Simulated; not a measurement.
**Match the barriers**

Saddle point of C₂H₇AlO₂, singlet (C₂H₇AlO₂ ([CH3][O][Al]([CH3])[OH]) → AlHO ([OH][Al]) + CH₂O ([CH2][O]) + CH₄; bonds formed: C2–H5; bonds broken: Al1–C2, Al1–O3, C4–H5), PBE0-D4/def2-TZVP structure:

Al1  (-0.621, 0.627, 1.226)
C2  (1.506, -0.848, 0.130)
O3  (-1.216, 0.609, -0.451)
C4  (-0.549, 0.007, -1.419)
H5  (0.537, -0.467, -0.679)
O6  (-1.615, 1.450, 2.338)
H7  (1.986, -1.330, -0.726)
H8  (1.295, -1.594, 0.888)
H9  (2.165, -0.083, 0.525)
H10  (-0.985, -0.918, -1.807)
H11  (-0.065, 0.658, -2.152)
H12  (-2.439, 1.887, 2.127)
(Å)

Computed with an electronic-structure code (basis: def2-TZVPP, with def2-QZVPP for the basis limit); correlated methods freeze the cores. Extrapolation: Hartree–Fock as exp(−7.88 √X), correlation as X^−2.97. Four methods, as single points on the PBE0-D4 structures, gave these electronic barriers from the start structure: 77.35, 92.30, 96.29, 129.47 kcal/mol.

Q: The methods were, in alphabetical order, HF, MP2, PBE0-D4, SPW92. Which gave which? (A judgement: the text doesn't fix the answer.)

A: The calculation gives: SPW92 77.35; PBE0-D4 92.30; MP2 96.29; HF 129.47 kcal/mol. For comparison, CCSD(T) at an estimated basis limit (MP2 extrapolated from triple and quadruple zeta, plus CCSD(T) − MP2 in triple zeta) gives 96.55 kcal/mol.

No T1 diagnostic of these runs exceeds 0.021. The restricted Hartree–Fock reference is unstable towards an unrestricted one at one or more of these structures. A large double-excitation amplitude points to some diradical character; no triplet was computed.

Labels in which every atom is bracketed show which atoms are joined, not bond orders.

For scale, one of the runs: CCSD(T)/def2-TZVPP, 264 basis functions, launched by `dft run in.yaml --threads 8 --pin off --events-out ev --progress --plain --max-ram 19148MiB`. The run took 110 s on 8 CPU threads of an Arm Neoverse V1 (shared host), with 6.5 GiB of host memory at its peak.
